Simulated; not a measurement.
Reaction (formal exchange of groups at the As–B bond): `B[AsH]C[SiH3]` + `C1=NC1` → `[SiH3]C[AsH2]` + `BC1C=N1`

Program: an electronic-structure code. Geometries: PBE0-D4/def2-TZVP. ΔE: electronic, gas phase. CCSD(T)/CBS adds triple-zeta CCSD(T) − MP2 to the extrapolated MP2 energy (def2 sets, frozen cores). DFT in def2-TZVPP. For As outer-core shells are correlated without core-valence functions, which leaves a few kJ/mol of doubt a bond. Scalar relativity is left out up to krypton. One conformer a species, not always the lowest.

`B[AsH]C[SiH3]`:

Z-matrix (Å, degrees):
```
C
As 1 1.971
Si 1 1.868 2 111.9
H 1 1.091 2 108.3 3 124.3
H 1 1.093 2 105.9 3 -120.6
B 2 1.972 1 104.6 3 61.0
H 2 1.515 1 100.9 3 -43.2
H 3 1.488 1 108.9 2 -60.6
H 3 1.491 1 112.2 2 178.7
H 3 1.487 1 109.7 2 58.1
H 6 1.195 2 119.3 1 39.7
H 6 1.193 2 119.4 1 -150.6
```

`C1=NC1`:

Z-matrix (Å, degrees):
```
C
N 1 1.527
C 1 1.442 2 49.5
H 1 1.086 2 116.4 3 -108.9
H 1 1.086 2 116.4 3 108.8
H 3 1.082 1 152.1 2 -180.0
```

`[SiH3]C[AsH2]`:

Z-matrix (Å, degrees):
```
Si
C 1 1.867
H 1 1.487 2 109.7
H 1 1.491 2 111.7 3 120.3
H 1 1.487 2 109.7 3 -119.5
As 2 1.981 1 114.3 3 59.8
H 2 1.093 1 111.0 3 -60.9
H 2 1.093 1 111.0 3 -179.5
H 6 1.526 2 95.8 1 -45.9
H 6 1.526 2 95.8 1 46.2
```

`BC1C=N1`:

Cartesian coordinates in Å:
```
B -0.991 0.797 0.011
C 0.193 -0.028 0.494
C 0.993 -0.816 -0.469
N 0.234 -1.577 0.126
H -1.265 1.832 0.544
H -1.632 0.416 -0.925
H 0.694 0.184 1.436
H 1.775 -0.809 -1.217
```

| level | ΔE (kJ/mol) | difference from CCSD(T)/CBS |
| --- | --- | --- |
| r2SCAN-D4 | -1.4 | -4.3 |
| PBE0-D4 | 2.9 | 0.0 |
| ωB97X-V | 0.2 | -2.7 |
| r2SCAN | -2.0 | -4.9 |
| HF/def2-TZVPP | -4.5 | -7.4 |
| MP2/def2-TZVPP | 1.8 | -1.1 |
| SCS-MP2/def2-TZVPP | -1.2 | -4.1 |
| CCSD/def2-TZVPP | 2.2 | -0.7 |
| CCSD(T)/def2-TZVPP | 2.2 | -0.7 |
| MP2/CBS(def2) | 2.5 | -0.4 |
| CCSD(T)/CBS | 2.9 | 0 |

Largest T1 diagnostic among the species: 0.014.

In def2-TZVPP, CCSD(T) changes the Hartree–Fock value by +6.6 kJ/mol (the triples alone add −0.0 kJ/mol) and MP2 changes it by +6.3 kJ/mol. The D4 term adds +3.0 kJ/mol with B3LYP and +1.8 kJ/mol with PBE0; it sums over pairs of atoms, weighted by their polarisabilities, and B3LYP, whose exchange is more repulsive, gets the larger term.

B3LYP here is the variant with VWN-RPA as its local correlation; programs differ in this.

CCSD(T)/CBS has its own doubt, a few kJ/mol and more with outer-core shells, so smaller differences from it don't rank the levels.

Wall times of runs on species here (6 to 12 atoms): PBE0-D4/def2-TZVPP single point (4 runs), 1.1 to 5.5 s each on 2 to 4 threads; r2SCAN-D4/def2-TZVPP single point (4 runs), 2.2 to 8.5 s each on 2 to 4 threads; wB97X-V/def2-TZVPP single point (4 runs), 3.5 to 13 s each on 2 to 4 threads; PBE0-D4/def2-TZVP relaxation (4 runs), 7 s to 2.7 min each on 2 to 4 threads; PBE0-D4/def2-TZVP vibrational analysis (3 runs), 30 s to 3.5 min each on 2 threads; CCSD(T)/def2-TZVPP single point (4 runs), 8.5 s to 2.7 min each on 2 to 4 threads. They ran on Arm Neoverse V1 or Arm Neoverse V2. The hosts were shared with other jobs. The program was a development build.
